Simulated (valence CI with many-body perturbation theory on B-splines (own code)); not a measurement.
# Mt¹⁰²⁺: calculated level list

Calculated by valence CI with perturbative core correlation (CI+MBPT): five valence electrons over a frozen Dirac-Fock core [He], a basis of 11 s, 11 p, 10 d, 8 f, 5 g, 2 h functions for each j, with the one-electron correlation potential Σ1, the two-electron term Σ2, the three-electron term Σ3, Breit, model QED; selected CI, second order for the rest, scaled by the run's own slope (own B-spline code, finite nucleus).

No measured spectrum was set against this ion. As an estimate, large intervals hold to a few tenths of a per cent, small ones and those within an open d or f shell to about a per cent. Among the levels kept, up to 4900 cm⁻¹ of a level comes from second order outside the variational space, and about a tenth of that is noise between levels of different J, which matters for small intervals.

Levels 91 to 109 of 109, with energies above the lowest level, (2s^2 2p1/2^2 2p3/2) J=3/2. "Leading %" is the weight of the configuration and term that name the level; weights of strongly mixed levels are sums over their largest components and can fall short. In the jj column 3d3/2^4 stands for four electrons in 3d with j = 3/2. Lifetimes count E1, E2, E3, M1 and M2 decay at the calculated energies, and are blank where another channel may lead or the interval is too uncertain; long ones can be off by a factor of two.

| No. | Configuration | Term | J | E (Ry) | Leading % | Second component | Lifetime | g | Leading jj |
| --- | --- | --- | --- | --- | --- | --- | --- | --- | --- |
| 91 | 2s.2p3.3d | 2P° | 3/2 | 2374.7 | 34 | 17 % 2s.2p3.3d 2D° | 126 as | 1.238 | 2s 2p1/2^2 2p3/2 3d5/2 (99 %) |
| 92 | 2s2.2p2.5d | 2D | 5/2 | 2380.5 | 38 | 17 % 2s2.2p2.5d 4D | 564 as | 1.189 | 2s^2 2p1/2^2 5d5/2 (100 %) |
| 93 | 2s2.2p2.5f | 2F° | 5/2 | 2381.4 | 43 | 29 % 2s2.2p2.5f 4G° | 1.00e+03 as | 0.846 | 2s^2 2p1/2^2 5f5/2 (100 %) |
| 94 | 2s2.2p2.5g | 2G | 7/2 | 2385.6 | 42 | 27 % 2s2.2p2.5g 4H | 1.97 fs | 0.877 | 2s^2 2p1/2^2 5g7/2 (100 %) |
| 95 | 2s2.2p2.5f | 2F° | 7/2 | 2385.7 | 38 | 17 % 2s2.2p2.5f 2G° | 998 as | 1.132 | 2s^2 2p1/2^2 5f7/2 (99 %) |
| 96 | 2s2.2p2.5g | 2G | 9/2 | 2388.1 | 39 | 17 % 2s2.2p2.5g 4F | 2.03 fs | 1.100 | 2s^2 2p1/2^2 5g9/2 (100 %) |
| 97 | 2s2.2p2.6s | 4P | 1/2 | 2481.3 | 45 | 33 % 2s2.2p2.6s 2S | 2.15 fs | 1.991 | 2s^2 2p1/2^2 6s (100 %) |
| 98 | 2s2.2p2.6p | 2P° | 1/2 | 2482.7 | 48 | 37 % 2s2.2p2.6p 4D° | 2.62 fs | 0.654 | 2s^2 2p1/2^2 6p1/2 (100 %) |
| 99 | 2s2.2p2.6p | 2P° | 3/2 | 2507.1 | 37 | 19 % 2s2.2p2.6p 4D° | 7.85 fs | 1.325 | 2s^2 2p1/2^2 6p3/2 (100 %) |
| 100 | 2s2.2p2.6d | 2D | 3/2 | 2508.1 | 44 | 31 % 2s2.2p2.6d 4F | 2.40 fs | 0.791 | 2s^2 2p1/2^2 6d3/2 (100 %) |
| 101 | 2s2.2p2.6d | 2D | 5/2 | 2513.7 | 38 | 17 % 2s2.2p2.6d 4D | 985 as | 1.192 | 2s^2 2p1/2^2 6d5/2 (100 %) |
| 102 | 2s2.2p2.6f | 2F° | 5/2 | 2514.1 | 43 | 29 % 2s2.2p2.6f 4G° | 1.88 fs | 0.848 | 2s^2 2p1/2^2 6f5/2 (100 %) |
| 103 | 2s2.2p2.6f | 2F° | 7/2 | 2516.6 | 39 | 17 % 2s2.2p2.6f 2G° | 1.95 fs | 1.135 | 2s^2 2p1/2^2 6f7/2 (100 %) |
| 104 | 2s2.2p2.6g | 2G | 7/2 | 2516.7 | 42 | 27 % 2s2.2p2.6g 4H | 3.34 fs | 0.880 | 2s^2 2p1/2^2 6g7/2 (100 %) |
| 105 | 2s2.2p2.6g | 2G | 9/2 | 2518.1 | 39 | 17 % 2s2.2p2.6g 4F | 3.45 fs | 1.103 | 2s^2 2p1/2^2 6g9/2 (100 %) |
| 106 | 2s2.2p2.6h | 2H° | 9/2 | 2518.1 | 42 | 26 % 2s2.2p2.6h 4I° | 5.21 fs | 0.901 | 2s^2 2p1/2^2 6h9/2 (100 %) |
| 107 | 2s2.2p2.6h | 2H° | 11/2 | 2519.0 | 39 | 18 % 2s2.2p2.6h 4G° | 5.30 fs | 1.083 | 2s^2 2p1/2^2 6h11/2 (100 %) |
| 108 | 2s2.2p2.7s | 4P | 1/2 | 2573.8 | 45 | 33 % 2s2.2p2.7s 2S | 3.14 fs | 1.994 | 2s^2 2p1/2^2 7s (100 %) |
| 109 | 2s2.2p2.7p | 2P° | 1/2 | 2574.7 | 48 | 37 % 2s2.2p2.7p 4D° | 3.78 fs | 0.657 | 2s^2 2p1/2^2 7p1/2 (100 %) |

Time and hardware: a run of the calculation behind this took 88 s on one thread of Arm Neoverse V1. The host was shared, so the time is rough.
